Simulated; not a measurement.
Total energies of Ag(CO)(SMe) (C₂H₃AgOS) from the program at PBE0-D4/def2-TZVP, gas phase (1 Eh = 27.2114 eV = 2625.5 kJ/mol). The reference geometry is relaxed at PBE0-D4/def2-SVP.

| state | geometry | energy (Eh) |
| --- | --- | --- |
| charge 0 singlet | reference | -698.20859 |
| charge 1 doublet | reference | -697.92570 |
| charge 1 doublet | relaxed at PBE0-D4/def2-SVP | -697.92897 |
| free Ag atom (doublet) | – | -146.96650 |
| free C atom (triplet) | – | -37.80537 |
| free O atom (triplet) | – | -75.01860 |
| free S atom (triplet) | – | -397.97371 |
| free H atom (doublet) | – | -0.50104 |

In the def2 sets Ag takes a core potential; there is no spin–orbit coupling.

Problem. Work out the vertical ionisation energy to the doublet.

Solution. E(charge 1 doublet) − E(charge 0 singlet) = -697.92570 − (-698.20859) = 0.28289 Eh = 7.70 eV. For comparison, −ε of the highest occupied level is 5.77 eV at this level, 1.93 eV less.

Problem. How much does the charge 1 doublet relax, and what is the adiabatic ionisation energy?

Solution. Relaxation: -697.92570 − (-697.92897) = 0.00327 Eh = 0.09 eV. Adiabatic ionisation energy: 0.27962 Eh = 7.61 eV, without zero-point energy. 

Problem. What is the binding energy per atom against free atoms?

Solution. Atoms: 1 × (-146.96650) + 2 × (-37.80537) + 1 × (-75.01860) + 1 × (-397.97371) + 3 × (-0.50104) = -697.07267 Eh. Binding: -697.07267 − (-698.20859) = 1.13592 Eh = 30.91 eV, or 3.86 eV for each of 8 atoms (no zero-point energy, no counterpoise term).

Cost: 3 timed runs behind this (PBE0-D4/def2-TZVP single point; inputs of 8 atoms) needed 2.3 to 4.4 s of wall time each, on 4 threads of Arm Neoverse V2. Launch command: `dft run in.yaml --threads 4 --pin off --events-out ev --progress --plain --max-ram 3916MiB`. The hosts were shared with other jobs. The program was a development build.
